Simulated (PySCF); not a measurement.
An element was calculated at PBE (PySCF 2.14, spin-free X2C, a double-zeta basis, no spin-orbit coupling), in the ground configurations that NIST lists.

```
first ionisation energy  : 5.444 eV
second ionisation energy : 11.751 eV
third ionisation energy  : 17.579 eV
```

Which element is it?

Actinium (Ac, Z = 89), in cc-pVDZ-X2C. NIST lists 5.380, 11.75 ± 0.03, 17.436 ± 0.006 eV for these ionisation energies.
